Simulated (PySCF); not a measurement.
Spin-state energies of [Cr(CN)6]4-

The complex [Cr(CN)6]4- (charge -4) contains Cr(II), shell d4. The structure is a PBE0-D3(BJ)/def2-SVP, IEF-PCM water geometry optimised for multiplicity 3; coordination octahedral, point group D2h, metal–donor distances 2.05–2.08 Å.

```
13

Cr    0.0000    0.0000    0.0000
C     2.0740   -0.0467    0.0000
N     3.2484   -0.0806    0.0000
C    -2.0740    0.0467    0.0000
N    -3.2484    0.0806    0.0000
C    -0.0467    2.0740    0.0000
N    -0.0806    3.2484    0.0000
C     0.0467   -2.0740    0.0000
N     0.0806   -3.2484    0.0000
C     0.0000    0.0000    2.0511
N     0.0000    0.0000    3.2286
C     0.0000    0.0000   -2.0511
N     0.0000    0.0000   -3.2286
```

Method (PySCF 2.14, density fitting): CASSCF(4,5) with orbitals averaged over all microstates of the shell, strongly contracted NEVPT2 on the averaged canonical orbitals; basis x2c-TZVPall on the metal, x2c-SVPall elsewhere; spin-free X2C; IEF-PCM water; spin-orbit coupling by state interaction with the mean-field operator over all roots.

The unrestricted Kohn–Sham energies use the same basis, Hamiltonian, solvent and geometry. All energies are vertical, in cm⁻¹ above the lowest state with 2S+1 = 5; a negative value means that the lower spin is more stable. A dash marks a spin without a sound unrestricted solution.

```tsv
method	2S+1 = 3	2S+1 = 1
CASSCF	-2847	5923
NEVPT2	-12194	-3836
BP86	-18835	–
TPSSh	-16810	–
B3LYP	-15210	–
PBE0	-14148	–
```

(1) How does exact exchange act on the 2S+1 = 3 state?

The functionals differ in more than their exact exchange.

The active space of the d orbitals alone lacks metal–ligand bonding pairs, which usually tilts NEVPT2 towards high spin.

An active orbital has only 0.73 squared overlap with the free ion's shell, so the metal shell alone is a small active space here.

Results:

(1) From BP86 (0 % exact exchange) to PBE0 (25 %) it moves by +4688 cm⁻¹ against the high-spin state, so more exact exchange favours high spin, the usual trend.

Run times: 5 timed runs behind this (inputs of 13 atoms) took 33 s to 2.2 min of wall time each (median 86 s), on one thread of Arm Neoverse V2. The hosts were shared with other jobs.
